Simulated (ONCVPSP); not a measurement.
## PBE ONCV dataset for actinium, scalar-relativistic all-electron reference.

* Element: actinium
* Generator: ONCVPSP 4.0.1
* Type: optimised norm-conserving Vanderbilt (ONCV)
* Functional: PBE
* Relativity: scalar-relativistic
* Frozen core: [Xe] 4f14 5d10
* Valence charge: 11
* Reference configuration: 6s2 6p6 6d1 7s1.5 7p0.5
* Partial waves: 6s+7s: rc 2.30 bohr, ncon 4, nbas 8, qcut 4.8 1/bohr, 2 projectors; 6p+7p: rc 2.80 bohr, ncon 3, nbas 6, qcut 4.5 1/bohr, 2 projectors; 6d: rc 3.25 bohr, ncon 3, nbas 7, qcut 3.5 1/bohr, 1 projector; f scattering state at 0.18 Ha: rc 2.85 bohr, ncon 4, nbas 6, qcut 4.1 1/bohr, 2 projectors, debl 1.8 Ha
* Local potential: polynomial inside 1.95 bohr (lpopt 5, dvloc0 3 Ha)
* Core correction: none

All-electron outer shells of the reference configuration (PBE, scalar-relativistic, ld1.x):

```tsv
shell	level (eV)	outermost node (bohr)	outermost maximum (bohr)
5d	-80.80	0.45	0.86
6s	-41.26	0.84	1.45
6p	-20.78	0.95	1.75
7s	-4.34	1.90	3.71
6d	-2.74	1.17	2.62
7p	-1.49	2.39	5.20
```

Q: Does the generator finish with these settings?

A: No. ONCVPSP 4.0.1 stopped with "test_data: must have ncon+3 <= nbas <= ncon+5, l= 3": the input breaks a rule of the program on the basis size: nbas must lie between ncon + 3 and ncon + 5.

Time and hardware: the ONCVPSP run behind this lasted 0.01 s of wall time on one thread (processor not recorded).
